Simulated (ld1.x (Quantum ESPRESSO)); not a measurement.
Ac (Z = 89): TM pseudisation with PBEsol, scalar-relativistic reference atom.

The input file (ld1.x (Quantum ESPRESSO) 7.5):

```
&input
   title='Ac', zed=89., rel=1, dft='PBESOL', iswitch=3,
   config='[Rn] 5f-2 6d1 7s2 7p0',
   nld=4, rlderiv=3.05, eminld=-3.0, emaxld=5.0, deld=0.02
 /
 &inputp
   pseudotype=2, tm=.true., lloc=-1, rcloc=2.10,
   nlcc=.false.,
   file_pseudopw='Ac.UPF', file_wfcaegen='ae.wfc', file_wfcncgen='nc.wfc', file_beta='beta', file_chi='chi'
 /
4
7S  1  0   2.00   0.00  2.80  2.80  0.0
6P  2  1   6.00   0.00  2.65  2.65  0.0
6D  3  2   1.00   0.00  2.75  2.75  0.0
5F  4  3  -2.00   0.10  2.50  2.50  0.0
 &test
   configts(1)='6p6 6d1 7s2 7p0'
 /
```

Command:

```bash
ld1.x < Ac.in > Ac.out
```

The program printed (shortened: banner, matrices, multipoles, cross overlaps and the repeated all-electron block are left out):

```
Program LD1 v.7.5
     --------------------------- All-electron run ----------------------------

     Ac
     scalar relativistic calculation

     atomic number is 89.00
     dft =PBESOL   lsd =0 sic =0 latt =0  beta=0.20 tr2=1.0E-14
     Exchange-correlation= PBESOL
                           (   1   4  10   8   0   0   0)
     mesh =1289 r(mesh) = 100.62127 a.u. xmin = -7.00 dx = 0.01250
     1 Ry =  13.60569312 eV, c = 137.03599908

     n l     nl                  e(Ry)          e(Ha)          e(eV)
     1 0     1S 1( 2.00)     -7870.9369     -3935.4684   -107089.5519
     2 0     2S 1( 2.00)     -1453.0491      -726.5246    -19769.7402
     2 1     2P 1( 6.00)     -1219.7391      -609.8696    -16595.3965
     3 0     3S 1( 2.00)      -362.3297      -181.1649     -4929.7470
     3 1     3P 1( 6.00)      -297.0282      -148.5141     -4041.2748
     4 0     4S 1( 2.00)       -90.0001       -45.0001     -1224.5139
     4 1     4P 1( 6.00)       -68.6513       -34.3257      -934.0486
     3 2     3D 1(10.00)      -237.6072      -118.8036     -3232.8112
     5 0     5S 1( 2.00)       -19.3121        -9.6561      -262.7550
     5 1     5P 1( 6.00)       -12.8668        -6.4334      -175.0611
     4 2     4D 1(10.00)       -46.2327       -23.1164      -629.0286
     6 0     6S 1( 2.00)        -2.9875        -1.4938       -40.6476
     5 2     5D 1(10.00)        -5.8872        -2.9436       -80.1000
     4 3     4F 1(14.00)       -22.1075       -11.0537      -300.7878
     6 1     6P 1( 6.00)        -1.4802        -0.7401       -20.1393
     6 2     6D 1( 1.00)        -0.1668        -0.0834        -2.2697
     7 0     7S 1( 2.00)        -0.2921        -0.1460        -3.9741
     7 1     7P 1( 0.00)        -0.0856        -0.0428        -1.1644

     final scf error:  5.6E-15 reached in  31 iterations

     Etot =  -51394.888394 Ry,  -25697.444197 Ha, -699263.079574 eV

     Ekin =   59714.140018 Ry,   29857.070009 Ha,  812452.264190 eV
     Encl = -129502.244653 Ry,  -64751.122327 Ha,-1761967.799493 eV
     Eh   =   19270.016174 Ry,    9635.008087 Ha,  262181.926533 eV
     Exc  =    -876.799932 Ry,    -438.399966 Ha,  -11929.470804 eV

     normalization and overlap integrals

     s(1S/1S) =  1.000000  <r> =   0.0143  <r2> =    0.0003  r(max) =   0.0086
     s(2S/2S) =  1.000000  <r> =   0.0602  <r2> =    0.0043  r(max) =   0.0510
     s(2P/2P) =  1.000000  <r> =   0.0556  <r2> =    0.0038  r(max) =   0.0428
     s(3S/3S) =  1.000000  <r> =   0.1552  <r2> =    0.0276  r(max) =   0.1439
     s(3P/3P) =  1.000000  <r> =   0.1588  <r2> =    0.0293  r(max) =   0.1457
     s(4S/4S) =  1.000000  <r> =   0.3377  <r2> =    0.1286  r(max) =   0.3203
     s(4P/4P) =  1.000000  <r> =   0.3626  <r2> =    0.1493  r(max) =   0.3409
     s(3D/3D) =  1.000000  <r> =   0.1442  <r2> =    0.0243  r(max) =   0.1193
     s(5S/5S) =  1.000000  <r> =   0.7138  <r2> =    0.5694  r(max) =   0.6696
     s(5P/5P) =  1.000000  <r> =   0.8047  <r2> =    0.7268  r(max) =   0.7493
     s(4D/4D) =  1.000000  <r> =   0.3774  <r2> =    0.1640  r(max) =   0.3452
     s(6S/6S) =  1.000000  <r> =   1.5983  <r2> =    2.8541  r(max) =   1.4533
     s(5D/5D) =  1.000000  <r> =   0.9609  <r2> =    1.0501  r(max) =   0.8597
     s(4F/4F) =  1.000000  <r> =   0.3788  <r2> =    0.1688  r(max) =   0.3009
     s(6P/6P) =  1.000000  <r> =   1.9754  <r2> =    4.3959  r(max) =   1.7531
     s(6D/6D) =  1.000000  <r> =   3.5440  <r2> =   14.9738  r(max) =   2.6482
     s(7S/7S) =  1.000000  <r> =   4.3168  <r2> =   21.0040  r(max) =   3.7579
     s(7P/7P) =  1.000000  <r> =   6.2534  <r2> =   44.7730  r(max) =   5.2011

     ------------------------ End of All-electron run ------------------------

     --------------------- Generating NC pseudopotential ---------------------

      Generating local potential from pseudized AE potential:
      Matching radius rcloc =   2.1000

      Local pseudo, rcloc= 2.088 Estimated cut-off energy=     5.74 Ry

      Wfc   7S  rcut= 2.819  Using Troullier-Martins method

      Wfc   6P  rcut= 2.681  Using Troullier-Martins method

      Wfc   6D  rcut= 2.749  Using Troullier-Martins method

      Wfc   5F  rcut= 2.488  Using Troullier-Martins method

     ------------------- End of pseudopotential generation -------------------

     Computing logarithmic derivative in   3.05761
     Message from routine run_pseudo:
     Warning: convergence not achieved
     Computing logarithmic derivative in   3.05761
     Computing the partial wave expansion
     R is outside the sphere for l=    0 j= 0.00
     R is outside the sphere for l=    1 j= 0.00
     R is outside the sphere for l=    2 j= 0.00
     R is outside the sphere for l=    3 j= 0.00

     ---------------------- Testing the pseudopotential ----------------------

     Ac
     scalar relativistic calculation

     atomic number is 89.00   valence charge is  9.00
     dft =PBESOL   lsd =0 sic =0 latt =0  beta=0.20 tr2=1.0E-14
     mesh =1289 r(mesh) = 100.62127 xmin = -7.00 dx = 0.01250

     n l     nl             e AE (Ry)        e PS (Ry)    De AE-PS (Ry)
     2 1     6P   1( 6.00)       -1.48021       -1.48022        0.00000
     3 2     6D   1( 1.00)       -0.16682       -0.16682       -0.00000
     1 0     7S   1( 2.00)       -0.29209       -0.29209       -0.00000
     3 1     7P   1( 0.00)       -0.08558       -0.08938        0.00380

     eps = 1.6E-11  iter =201

     Etot =  -51394.888394 Ry,  -25697.444197 Ha, -699263.079574 eV
     Etotps =   -36.346794 Ry,     -18.173397 Ha,    -494.523329 eV

     Ekin =      10.180557 Ry,       5.090279 Ha,     138.513538 eV
     Encl =     -77.226080 Ry,     -38.613040 Ha,   -1050.714347 eV
     Ehrt =      28.329333 Ry,      14.164666 Ha,     385.440207 eV
     Ecxc =      -5.326706 Ry,      -2.663353 Ha,     -72.473524 eV
     Epseu=       7.696102 Ry,       3.848051 Ha,     104.710797 eV

     ---------------------- End of pseudopotential test ----------------------
```

Note: ghost state, extra bound levels that the all-electron valence spectrum of the same l lacks: s at -58.6 eV. A true bound ghost makes a file unfit for plane-wave use.

Generation and configuration tests took about 4 s on one core of a shared server CPU.

Transferability test of the new file with ld1.x, input:

```
&input
   title='Ac', zed=89., rel=1, dft='PBESOL', iswitch=2,
   config='[Rn] 5f-2 6d1 7s2 7p0'
 /
 &test
   file_pseudo='Ac.UPF', nconf=8,
   configts(1)='6p6 6d1 7s2 7p0',
   configts(2)='6p6 6d1 7s1 7p0',
   configts(3)='6p6 6d1 7s0 7p0',
   configts(4)='6p6 6d0 7s0 7p0',
   configts(5)='6p6 6d1 7s0 7p2',
   configts(6)='6p6 6d1 7s1.5 7p0',
   configts(7)='6p6 6d1 7s0 7p1',
   configts(8)='6p6 6d1 7s1 7p1'
 /
```

```bash
ld1.x < Ac.test.in > Ac.test.out
```

Pseudopotential blocks of its output, shortened (energy terms left out; the distinct warnings before each block abridged to one line each):

```
     Warning: convergence not achieved
     ---------------------- Testing the pseudopotential ----------------------

     n l     nl             e AE (Ry)        e PS (Ry)    De AE-PS (Ry)
     2 1     6P   1( 6.00)       -1.48021       -1.48022        0.00000
     3 2     6D   1( 1.00)       -0.16682       -0.16682       -0.00000
     1 0     7S   1( 2.00)       -0.29209       -0.29209       -0.00000
     3 1     7P   1( 0.00)       -0.08558       -0.08938        0.00380

     eps = 2.3E-11  iter =201

     Etot =  -51394.888394 Ry,  -25697.444197 Ha, -699263.079575 eV
     Etotps =   -36.346794 Ry,     -18.173397 Ha,    -494.523329 eV

     ---------------------- End of pseudopotential test ----------------------

          Warning: convergence not achieved
     ---------------------- Testing the pseudopotential ----------------------

     n l     nl             e AE (Ry)        e PS (Ry)    De AE-PS (Ry)
     2 1     6P   1( 6.00)       -1.90424       -1.90035       -0.00389
     3 2     6D   1( 1.00)       -0.54948       -0.54753       -0.00195
     1 0     7S   1( 1.00)       -0.64006       -0.63881       -0.00125
     3 1     7P   1( 0.00)       -0.37594       -0.38287        0.00692  !

     eps = 1.5E-10  iter =201

     Etot =  -51394.425553 Ry,  -25697.212776 Ha, -699256.782301 eV
     Etotps =   -35.884434 Ry,     -17.942217 Ha,    -488.232594 eV
     dEtot_ae =       0.462841 Ry
     dEtot_ps =       0.462361 Ry,   Delta E=       0.000481 Ry

     ---------------------- End of pseudopotential test ----------------------

          ---------------------- Testing the pseudopotential ----------------------

     n l     nl             e AE (Ry)        e PS (Ry)    De AE-PS (Ry)
     2 1     6P   1( 6.00)       -2.39010       -2.38812       -0.00198
     3 2     6D   1( 1.00)       -0.97990       -0.97851       -0.00139
     1 0     7S   1( 0.00)       -1.01660       -1.01845        0.00186
     3 1     7P   1( 0.00)       -0.69726       -0.70957        0.01231  !

     eps = 6.7E-16  iter =  8

     Etot =  -51393.599605 Ry,  -25696.799803 Ha, -699245.544716 eV
     Etotps =   -35.058923 Ry,     -17.529461 Ha,    -477.000942 eV
     dEtot_ae =       1.288788 Ry
     dEtot_ps =       1.287872 Ry,   Delta E=       0.000917 Ry

     ---------------------- End of pseudopotential test ----------------------

          Warning: n=1, l=0 expected 0 nodes, found 1
     ---------------------- Testing the pseudopotential ----------------------

     n l     nl             e AE (Ry)        e PS (Ry)    De AE-PS (Ry)
     2 1     6P   1( 6.00)       -3.03472       -3.03141       -0.00331
     3 2     6D   1( 0.00)       -1.53452       -1.53180       -0.00273
     1 0     7S   1( 0.00)       -1.48919       -1.51720        0.02801  !
     3 1     7P   1( 0.00)       -1.09804       -1.12198        0.02394  !

     eps = 2.1E-15  iter =  8

     Etot =  -51392.346984 Ry,  -25696.173492 Ha, -699228.501939 eV
     Etotps =   -33.808319 Ry,     -16.904159 Ha,    -459.985610 eV
     dEtot_ae =       2.541409 Ry
     dEtot_ps =       2.538476 Ry,   Delta E=       0.002934 Ry

     ---------------------- End of pseudopotential test ----------------------

          ---------------------- Testing the pseudopotential ----------------------

     n l     nl             e AE (Ry)        e PS (Ry)    De AE-PS (Ry)
     2 1     6P   1( 6.00)       -1.66149       -1.64625       -0.01524  !
     3 2     6D   1( 1.00)       -0.29737       -0.28860       -0.00877  !
     1 0     7S   1( 0.00)       -0.39259       -0.38645       -0.00614  !
     3 1     7P   1( 2.00)       -0.16641       -0.16721        0.00080

     eps = 4.6E-15  iter = 22

     Etot =  -51394.455581 Ry,  -25697.227790 Ha, -699257.190852 eV
     Etotps =   -35.925108 Ry,     -17.962554 Ha,    -488.786002 eV
     dEtot_ae =       0.432813 Ry
     dEtot_ps =       0.421686 Ry,   Delta E=       0.011127 Ry

     ---------------------- End of pseudopotential test ----------------------

          Warning: convergence not achieved
     ---------------------- Testing the pseudopotential ----------------------

     n l     nl             e AE (Ry)        e PS (Ry)    De AE-PS (Ry)
     2 1     6P   1( 6.00)       -1.68322       -1.68136       -0.00187
     3 2     6D   1( 1.00)       -0.35099       -0.35016       -0.00082
     1 0     7S   1( 1.50)       -0.46142       -0.46083       -0.00059
     3 1     7P   1( 0.00)       -0.22555       -0.23093        0.00538  !

     eps = 2.7E-11  iter =201

     Etot =  -51394.700530 Ry,  -25697.350265 Ha, -699260.523558 eV
     Etotps =   -36.159017 Ry,     -18.079508 Ha,    -491.968485 eV
     dEtot_ae =       0.187864 Ry
     dEtot_ps =       0.187778 Ry,   Delta E=       0.000086 Ry

     ---------------------- End of pseudopotential test ----------------------

          ---------------------- Testing the pseudopotential ----------------------

     n l     nl             e AE (Ry)        e PS (Ry)    De AE-PS (Ry)
     2 1     6P   1( 6.00)       -1.99482       -1.98353       -0.01129  !
     3 2     6D   1( 1.00)       -0.61531       -0.60882       -0.00649  !
     1 0     7S   1( 0.00)       -0.69150       -0.68752       -0.00398
     3 1     7P   1( 1.00)       -0.42709       -0.43126        0.00417

     eps = 1.0E-15  iter = 17

     Etot =  -51394.161209 Ry,  -25697.080605 Ha, -699253.185727 eV
     Etotps =   -35.628339 Ry,     -17.814170 Ha,    -484.748253 eV
     dEtot_ae =       0.727184 Ry
     dEtot_ps =       0.718455 Ry,   Delta E=       0.008730 Ry

     ---------------------- End of pseudopotential test ----------------------

          Warning: convergence not achieved
     ---------------------- Testing the pseudopotential ----------------------

     n l     nl             e AE (Ry)        e PS (Ry)    De AE-PS (Ry)
     2 1     6P   1( 6.00)       -1.57480       -1.56635       -0.00845  !
     3 2     6D   1( 1.00)       -0.23626       -0.23148       -0.00477
     1 0     7S   1( 1.00)       -0.34713       -0.34343       -0.00371
     3 1     7P   1( 1.00)       -0.13067       -0.13265        0.00198

     eps = 9.3E-11  iter =201

     Etot =  -51394.676881 Ry,  -25697.338440 Ha, -699260.201795 eV
     Etotps =   -36.140042 Ry,     -18.070021 Ha,    -491.710326 eV
     dEtot_ae =       0.211513 Ry
     dEtot_ps =       0.206752 Ry,   Delta E=       0.004761 Ry

     ---------------------- End of pseudopotential test ----------------------
```
